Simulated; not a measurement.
Values are calculated unless marked as measured or tabulated.
All-electron atom: Sn+ in [Kr] 4d10 5s2 5p0.5 6p0.5 (fractional occupations, a model configuration). Level of theory: Dirac Kohn-Sham, PBE, spin-unpolarised, spherical densities, finite nucleus; open shells are shared between the two j in proportion to 2j + 1; Fermi nuclear charge, rms radius 4.6519 fm (a radial shooting solver on a logarithmic mesh with Libxc functionals).

Normalised radial functions P(r) = r R(r) (large component), r in bohr:

```
   r/bohr * 5p3/2 (the largest magnitude, 0.666, reaches the edge; | marks zero)
 0.003062                             *
 0.004217                             *
 0.005808                             *
 0.007998                             *
  0.01101                             |*
  0.01517                             |*
  0.02072                             | *
  0.02854                             |  *
   0.0393                             |   *
  0.05412                             |    *
  0.07453                             |    *
   0.1026                             |  *
   0.1413                            *|
   0.1931                       *     |
   0.2659                      *      |
   0.3662                           * |
   0.5043                             |      *
   0.6945                             |           *
   0.9564                             |     *
    1.307                    *        |
    1.799       *                     |
    2.478  *                          |
    3.412        *                    |
    4.699                  *          |
    6.472                          *  |
    8.841                            *|
    12.18                             *
    16.77                             *
    23.09                             *
```

5p3/2: eigenvalue -11.735 eV, 3 radial nodes at r = 0.130, 0.398, 1.10 bohr, <r> = 2.84 bohr, 90 % of the charge inside 4.23 bohr.

Time and hardware: the calculation behind this took 0.13 s of wall time on one thread (processor not recorded).
